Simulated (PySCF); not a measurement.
Al(H)2(Cl)(HOMe) (CH6AlClO), SMILES CO.[AlH2][Cl] (of its parts, which are bonded in the computed structure), neutral, multiplicity 1. Atoms are numbered in the order given.

```xyz
10

Al     1.0750     0.1468     0.3489
H      1.0718     0.5581     1.8879
H      2.2827     0.5417    -0.6111
Cl     0.0364    -1.6908    -0.0582
C     -1.6511     1.3934    -0.0963
O     -0.2627     1.3779    -0.4293
H     -1.8325     2.0083     0.7976
H     -1.9252     0.3504     0.1036
H     -2.2344     1.7661    -0.9493
H      0.0519     2.2271    -0.7626
```

The structure is a stationary point at PBE0-D3(BJ)/def2-SVP.

All values below come from B3LYP/def2-TZVP in PySCF.

Atomic charges (e):

| atom | Mulliken | IAO | Löwdin | meta-Löwdin |
|---|---|---|---|---|
| Al1 | 0.40 | 0.71 | -0.37 | 0.55 |
| H2 | -0.17 | -0.25 | -0.13 | -0.19 |
| H3 | -0.16 | -0.25 | -0.13 | -0.18 |
| Cl4 | -0.35 | -0.43 | 0.19 | -0.41 |
| C5 | -0.17 | -0.20 | -0.31 | -0.11 |
| O6 | -0.33 | -0.47 | 0.18 | -0.43 |
| H7 | 0.14 | 0.15 | 0.11 | 0.12 |
| H8 | 0.16 | 0.18 | 0.13 | 0.15 |
| H9 | 0.13 | 0.16 | 0.11 | 0.13 |
| H10 | 0.34 | 0.39 | 0.21 | 0.37 |
